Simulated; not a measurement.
Pb2+, configuration [Hg].

Method: scalar-relativistic Kohn-Sham, r2SCAN, spin-unpolarised, spherical densities, finite nucleus; meta-GGA in the generalised Kohn-Sham scheme; Fermi nuclear charge, rms radius 5.5012 fm; computed with a radial shooting solver on a logarithmic mesh with Libxc functionals.

Energy parts (Ry):
| part | energy |
|---|---|
| total | -41755.5477 |
| kinetic | 47164.4994 |
| electron-nucleus | -104128.0529 |
| Hartree | 15981.1057 |
| exchange-correlation | -773.0999 |

Orbitals (lengths in bohr, moments of r in powers of bohr):
| orbital | occ. | eigenvalue (Ry) | <1/r> | <r^2> |
|---|---|---|---|---|
| 1s | 2 | -6482.530 | 101.3 | 0.0003575 |
| 2s | 2 | -1162.750 | 23.81 | 0.005421 |
| 2p | 6 | -997.6370 | 20.91 | 0.004619 |
| 3s | 2 | -280.9402 | 8.834 | 0.03481 |
| 3p | 6 | -233.3909 | 7.988 | 0.03609 |
| 3d | 10 | -184.7152 | 7.487 | 0.02995 |
| 4s | 2 | -65.08369 | 3.795 | 0.1665 |
| 4p | 6 | -49.43434 | 3.416 | 0.1905 |
| 4d | 10 | -31.20430 | 3.069 | 0.2141 |
| 4f | 14 | -11.11595 | 2.674 | 0.2468 |
| 5s | 2 | -12.03230 | 1.589 | 0.8224 |
| 5p | 6 | -7.70718 | 1.361 | 1.081 |
| 5d | 10 | -2.83116 | 1.016 | 1.929 |
| 6s | 2 | -2.03212 | 0.5912 | 5.255 |
| 6p | 0 | -1.22623 | 0.4649 | 8.249 |

The highest occupied level is 6s at -27.648 eV. For comparison, the ionisation energy in NIST's Atomic Spectra Database is 31.937 eV (measured). In exact Kohn-Sham theory the highest level is minus the ionisation energy, but local and semilocal functionals leave it too shallow, through self-interaction and a potential that decays too fast; potentials with the right tail come closer. The density falls to 0.001 e/bohr^3 at r = 3.67 bohr. Summed over all electrons, <r^2> = 45.62 bohr^2, which gives a Langevin (diamagnetic) susceptibility term of -36.1 x 10^-6 cm^3/mol. The electron density at the nucleus is 2.954e+06 e/bohr^3 (large components only).

Beside tabulated values, note that scalar-relativistic runs lack spin-orbit coupling.

Time and hardware: the run behind this needed 0.11 s of wall time on one thread (processor not recorded).
